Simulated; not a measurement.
The numbers below are computed, except where a source is named.
Question: These are the eigenvalues of the occupied orbitals of an atom or ion with whole-number occupations (eV). Code: a radial shooting solver on a logarithmic mesh with Libxc functionals. Model: Dirac Kohn-Sham, PBE, spin-unpolarised, spherical densities, point nucleus.

1s1/2: -128641.8
2s1/2: -24421.09
2p1/2: -23569.77
2p3/2: -18825.15
3s1/2: -6249.948
3p1/2: -5864.942
3p3/2: -4759.325
3d3/2: -4164.131
3d5/2: -3945.690
4s1/2: -1633.841
4p1/2: -1458.580
4p3/2: -1164.138
4d3/2: -889.6354
4d5/2: -836.3622
4f5/2: -474.9582
4f7/2: -460.5758
5s1/2: -371.5266
5p1/2: -301.4239
5p3/2: -228.1709
5d3/2: -126.2194
5d5/2: -115.2977
6s1/2: -55.2885
6p1/2: -34.6372
6p3/2: -22.8393
5f5/2: -6.8931
5f7/2: -5.5145
7s1/2: -4.4468
6d3/2: -2.2305

Which element is it, and in what charge state? The configuration may be excited. Open shells, if any, fill j = l - 1/2 first.

Answer: Z = 96, curium, charge 0: Cm in [Rn] 5f7 6d1 7s2. The list shows which subshells hold electrons but not how many an open one holds; the 1s level, -4727.5 hartree, gives Z - s = 97.2 by -(Z - s)^2/2, which with screening and relativity narrows Z to a few neighbours, and the depths of the outer levels then fix element, charge and occupations together.

The calculation behind this took 0.32 s of wall time on one thread (processor not recorded).
